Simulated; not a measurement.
A set of 12 reactions (redistribution), with CCSD(T)/CBS values in kJ/mol:

```csv
reaction,ΔE
`CC(=O)OB(Cl)Cl` + `C[B-]1(Cl)OC(C(F)(F)F)=CC(C(F)(F)F)=[O+]1` → `FC(F)(F)C1=CC(C(F)(F)F)=[O+][B-](Cl)(Cl)O1` + `CB(Cl)OC(C)=O`,0.0
`C=C[SiH]([SiH3])Cl` + `C=CBCl` → `C=C[SiH](Cl)C=C` + `[SiH3]BCl`,41.2
`C[N](C)[InH][F]` + `[AlH2][CH2]CI` → `[F][InH][CH2]I` + `CN(C)[CH2][AlH2]`,56.6
`CC(=O)OB(Cl)Cl` + `CO[SiH3]` → `COB(Cl)Cl` + `CC(=O)O[SiH3]`,-45.4
`C=C[SiH]([SiH3])Cl` + `BN(C)C` → `CN(C)[SiH]([SiH3])Cl` + `BC=C`,78.6
`CC(=O)OB(Cl)Cl` + `C[Se][SiH2]Cl` → `C[Se]B(Cl)Cl` + `CC(=O)O[SiH2]Cl`,-11.8
`[CH3][Ti]12345678([OH])([C@H]9[C@@H]1[C@@H]2[C@@H]3[C@H]94)[C@H]1[C@@H]5[C@@H]6[C@@H]7[C@H]18` + `[CH3][GaH][CH2]F` → `[CH3][Ti]12345678([F])([C@H]9[C@@H]1[C@@H]2[C@@H]3[C@H]94)[C@H]1[C@@H]5[C@@H]6[C@@H]7[C@H]18` + `[CH3][GaH][CH2]O`,-45.8
`C=C[SiH]([SiH3])Cl` + `[CH3][Sb]([NH2])[SH]` → `C=C[SiH](N)Cl` + `[CH3][Sb]([SiH3])[SH]`,-103.4
`C[N](C)[InH][F]` + `CC(C)[O][AlH][Cl]` → `CC(C)[O][InH][F]` + `C[N](C)[AlH][Cl]`,32.3
`CC(=O)OB(Cl)Cl` + `C=CC[SiH2]F` → `C=CCB(Cl)Cl` + `CC(=O)O[SiH2]F`,-19.7
`[CH3][Ti]12345678([OH])([C@H]9[C@@H]1[C@@H]2[C@@H]3[C@H]94)[C@H]1[C@@H]5[C@@H]6[C@@H]7[C@H]18` + `C[CH2][Al]([OH])[Cl]` → `[OH][Ti]12345678([Cl])([C@H]9[C@@H]1[C@@H]2[C@@H]3[C@H]94)[C@H]1[C@@H]5[C@@H]6[C@@H]7[C@H]18` + `C[CH2][Al]([CH3])[OH]`,3.8
`CC(=O)OB(Cl)Cl` + `[SiH3][GeH2][SiH3]` → `[SiH3][GeH2][B](Cl)Cl` + `CC(=O)O[SiH3]`,23.8
```

Program: an electronic-structure code. Geometries: PBE0-D4/def2-TZVP. ΔE: electronic, gas phase. CCSD(T)/CBS adds triple-zeta CCSD(T) − MP2 to the extrapolated MP2 energy (def2 sets, frozen cores). This one scheme is used for every species. Functionals use def2-TZVPP. Elements past krypton have def2 core potentials. For Ga, Ge, I, In, Sb, Se, Ti outer-core shells are correlated without core-valence functions, which leaves a few kJ/mol of doubt a bond. Scalar relativity is left out up to krypton. One conformer a species, not always the lowest.

(1) Give the mean, mean absolute and largest difference (level minus CCSD(T)/CBS, kJ/mol) for: r2SCAN-D4, PBE0-D4, ωB97X-V, ωB97M-V, PBE, r2SCAN, PBE0, SCS-MP2/def2-TZVPP, CCSD(T)/def2-TZVPP, HF/def2-QZVPP, SCS-MP2/def2-QZVPP, HF/CBS(def2), MP2/CBS(def2), CCSD/CBS(def2). (Best estimate.)

The largest T1 diagnostic in the set is 0.019, for `[OH][Ti]12345678([Cl])([C@H]9[C@@H]1[C@@H]2[C@@H]3[C@H]94)[C@H]1[C@@H]5[C@@H]6[C@@H]7[C@H]18` (customary mark 0.02).

CCSD(T)/CBS is a level of theory with its own doubt, and the functionals carry their triple-zeta basis error, so these figures describe this set and don't rank the functionals.

## Answers

(1) Computed: 
```tsv
level	mean	mean absolute	largest
r2SCAN-D4	1.1	3.6	9.2
PBE0-D4	1.5	4.6	12.3
ωB97X-V	0.4	2.9	6.1
ωB97M-V	0.0	2.8	-6.2
PBE	3.3	6.7	12.8
r2SCAN	1.2	3.9	9.1
PBE0	2.0	5.2	12.5
SCS-MP2/def2-TZVPP	0.0	1.6	3.2
CCSD(T)/def2-TZVPP	0.6	1.1	3.5
HF/def2-QZVPP	-0.2	5.6	-12.5
SCS-MP2/def2-QZVPP	-0.3	1.7	-3.5
HF/CBS(def2)	-0.2	5.5	-12.5
MP2/CBS(def2)	-1.3	2.9	-6.4
CCSD/CBS(def2)	0.4	1.9	8.2
```

Wall-clock times of runs on species here (7 to 27 atoms): PBE0-D4/def2-TZVPP single point (39 runs), 1.6 to 18 s each on 2 to 11 threads, plus one NVIDIA H100 GPU for 9 of the runs; CCSD(T)/def2-QZVPP single point, 5.5 s on one NVIDIA H100 GPU, with 2 threads; B97M-V/def2-TZVPP single point (31 runs), 2.8 to 25 s each on 2 to 11 threads, plus one NVIDIA H100 GPU for 5 of the runs; wB97M-V/def2-TZVPP single point (39 runs), 2.8 to 35 s each on 2 to 11 threads, plus one NVIDIA H100 GPU for 9 of the runs; PBE0-D4/def2-TZVP relaxation (39 runs), 7.5 s to 4.6 min each on 2 to 11 threads, plus one NVIDIA H100 GPU for 11 of the runs; PBE0-D4/def2-TZVP vibrational analysis (26 runs), 48 s to 9.1 min each on 2 to 8 threads, plus one NVIDIA H100 GPU for 2 of the runs. They ran on various AMD EPYC, Arm Neoverse and Intel Xeon processors (where recorded). Some hosts and some GPUs were shared with other jobs. The program was a development build.
